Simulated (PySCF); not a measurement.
Telling isomers of C$_{4}$H$_{11}$F$_{3}$OSi$_{2}$ apart by NMR

PySCF 2.14.0 with density-fitted response routines calculation with geometry from GFN2-xTB and shieldings: GIAO PBE0/pcSseg-1; isolated molecule, equivalent nuclei averaged, single conformer, non-relativistic.

Chemical shifts δ = σref − σ; TMS for $^{1}$H and $^{13}$C, all at this level. Splittings of carbon signals by F and P are missing where no couplings were computed. Where no couplings were computed, multiplicities follow the n + 1 count of equivalent neighbours, and m marks all less simple cases (inequivalent or close neighbours, rings, F or P nearby). Shifts are as computed. Against solution values, carbons near 30 ppm lie about +3 ppm off and those near 130 ppm about +5 ppm. Of 1211 compounds with measured shifts, 218 miss one by over three times the rms of a fit or turn the order of signals round; such compounds aren't used in these exercises.

(1) Tabulate the signals of `CO[Si@@H]([C@H](C)[SiH3])C(F)(F)F`, `CC(C)(O[SiH2][SiH3])C(F)(F)F` and their relative energies.

(2) What is the quickest way to tell CO[Si@@H]([C@H](C)[SiH3])C(F)(F)F from CC(C)(O[SiH2][SiH3])C(F)(F)F?

## Answers

(1) 
```tsv
SMILES	carbon types	δC	δH	E rel. (kcal/mol)
CO[Si@@H]([C@H](C)[SiH3])C(F)(F)F	1×C 1×CH 2×CH3	137.5, 53.0, 10.6, 1.1	4.99 (m, 1H), 4.02 (d, 3H), 3.84 (s, 3H), 1.26 (d, 3H), 0.52 (m, 1H)	2.2
CC(C)(O[SiH2][SiH3])C(F)(F)F	2×C 2×CH3	135.3, 76.3, 24.8	5.45 (q, 2H), 3.36 (t, 3H), 1.46 (s, 6H)	0.0
```

Energies are electronic energies at PBE0/pcSseg-1 on these geometries, without zero-point or thermal terms, each for the one conformer computed, which needn't be the lowest.

(2) Count the carbon signals: 4 against 3. The first has an sp3 CH bonded to 2 Si at 1.1 ppm, the second a fully substituted sp3 carbon bonded to O (C) at 76.3 ppm. Their most deshielded carbons lie at 137.5 and 135.3 ppm. In the proton spectra the most deshielded non-exchanging signals are 4.99 (m, 1H) and 5.45 (q, 2H).

Timing: of two timed runs behind this (PBE0/pcSseg-1 NMR shielding; inputs of 21 atoms), the shorter needed 75 s of wall time and the longer 89 s, on one thread of AMD EPYC 7R13 or Arm Neoverse V2. The hosts were shared, so the times are rough.
